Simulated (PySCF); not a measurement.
Two species compared at the same levels of theory.

First species: C₆H₆FP.
SMILES: `C=CP=C=C(F)C=C`

Second species: C₆H₆FP.
InChI=1S/C6H6FP/c1-5-2-3-6(7)8-4-5/h2-4H,1H3

Levels: PBE0/def2-SVPD for dipole moment, HOMO energy, LUMO energy, HOMO–LUMO gap, static isotropic polarisability and electronic spatial extent ⟨r²⟩ about the centre of nuclear charge; TDDFT PBE0/def2-SVPD for lowest singlet excitation; TDA PBE0/def2-SVPD for lowest triplet excitation (Tamm–Dancoff); GFN2-xTB for rotational constant A and rotational constant C. Geometries: GFN2-xTB. All species are isolated and taken at one optimised geometry, non-relativistic unless stated; the electronic structure was computed with PySCF and density fitting.

The conformers computed, where there is a choice (atom-mapped SMILES and torsion angles):
- `[CH2:1]=[CH:2][P:3]=[C:4]=[C:5]([F:6])[CH:7]=[CH2:8]`: C1–C2–P3–C4 180°, C4–C5–C7–C8 177°

(1) Which has the higher static isotropic polarisability?

(2) Which has the higher ⟨r²⟩?

(3) Which of the two has the higher T1 energy, and by how much?

(4) Which has the higher rotational constant C?

(5) Which has the higher dipole moment?

(6) Which of the two has the higher HOMO–LUMO gap, and by how much?

(7) Which has the higher rotational constant A?

(8) Which of the two has the higher HOMO energy, and by how much?

Results:

(1) The first: 118.5 au against 93.5 au, a difference of 25.0 au.

(2) The first: 1655 bohr² against 1137 bohr², a difference of 518 bohr².

(3) The second: 3.12 eV against 2.63 eV, a difference of 0.49 eV.

(4) The second: 0.972 GHz against 0.684 GHz, a difference of 0.288 GHz.

(5) The second: 3.13 D against 2.08 D, a difference of 1.05 D.

(6) The second: 5.40 eV against 4.69 eV, a difference of 0.71 eV.

(7) The first: 4.471 GHz against 3.569 GHz, a difference of 0.902 GHz.

(8) The first: -6.86 eV against -7.06 eV, a difference of 0.20 eV.

On the first: The principal polarisabilities are 71.0, 76.8 and 207.7 au; their mean is the isotropic value. S1 lies 1.40 eV below the HOMO–LUMO gap; its leading configuration is HOMO→LUMO, weight 0.98.

On the second: The 8 singlets span 4.60 to 6.54 eV, and their oscillator strengths add up to 0.84. The polarisability is 13.86 Å³ as a volume (1 au = 0.148185 Å³), or 1.42 au for each of the 66 electrons. GFN2-xTB frequencies show an imaginary mode (26i cm⁻¹), so this geometry is no minimum at that level.

Run times: of two timed runs behind this (TDDFT PBE0/def2-SVPD; inputs of 14 atoms), the shorter needed 33 s of wall time and the longer 42 s, on one thread of Arm Neoverse V1. The hosts were shared with other jobs, which can slow a run.
